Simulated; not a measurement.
Isolated molecules relaxed with PBE0-D4/def2-TZVP; ΔE leaves out vibrations. CCSD(T)/CBS is the MP2 limit (def2-TZVPP, def2-QZVPP) plus CCSD(T) − MP2 in def2-TZVPP, frozen cores. This one scheme is used for every species. DFT in def2-TZVPP. B3LYP here is the variant with VWN-RPA as its local correlation; programs differ in this. For Se outer-core shells are correlated without core-valence functions, which leaves a few kJ/mol of doubt a bond. Scalar relativity is left out up to krypton. Each species was taken in one conformer, which may not be the lowest.

Reaction (formal exchange of groups at the Se–B bond): `ClBB[SeH]` + `CC=O` → `CC(=O)[SeH]` + `BBCl`

CCSD(T)/CBS gives +1.05 eV.

(1) Another level gave +0.96 eV. Which?
A. r2SCAN0/def2-TZVPP
B. RPA@PBE/def2-TZVPP
C. B3LYP/def2-TZVPP
D. revPBE-D4/def2-TZVPP

(2) What do rigid-rotor, harmonic-oscillator terms from PBE0-D4/def2-TZVP frequencies (298.15 K, 1 bar) make of the CCSD(T)/CBS value? (An estimate is asked.)

Largest T1 diagnostic among the species: 0.014.

Answers

(1) C. B3LYP 0.96, RPA@PBE/def2-TZVPP 1.05, revPBE-D4 0.91, r2SCAN0 1.00 eV.

(2) The calculation gave: ΔZPE = -0.07 eV, ΔH = +0.98 eV, ΔS = -1 J/(mol·K), ΔG = +0.99 eV.

At CCSD(T), def2-SVP lies +0.13 eV from the extrapolated value and def2-TZVPP +0.01 eV. From r2SCAN to r2SCAN0 (25 % exact exchange), in def2-TZVPP and without D4, ΔE moves by +0.07 eV. Leaving LDA and LC-ωPBE aside and taking each functional with its dispersion term where it has one, the values, not all of them listed here, spread over 0.18 eV, from BLYP-D4 to PBE-QIDH.

CCSD(T)/CBS has its own doubt, a few kJ/mol and more with outer-core shells, so smaller differences from it don't rank the levels.

Wall times of runs on species here (6 to 8 atoms): revPBE-D4/def2-TZVPP single point (4 runs), 0.65 to 2.5 s each; PBE-D4/def2-TZVPP single point (4 runs), 0.8 to 3.1 s each; CCSD(T)/def2-SVP single point (4 runs), 0.55 to 7 s each; PBE0-D4/def2-TZVPP single point (4 runs), 0.75 to 3.6 s each; PBE0-D4/def2-TZVP relaxation (4 runs), 12 to 27 s each; PBE0-D4/def2-TZVP vibrational analysis (4 runs), 21 s to 2.4 min each. They ran on 2 to 4 threads of Arm Neoverse V1 or Arm Neoverse V2. The hosts were shared with other jobs. The program was a development build.
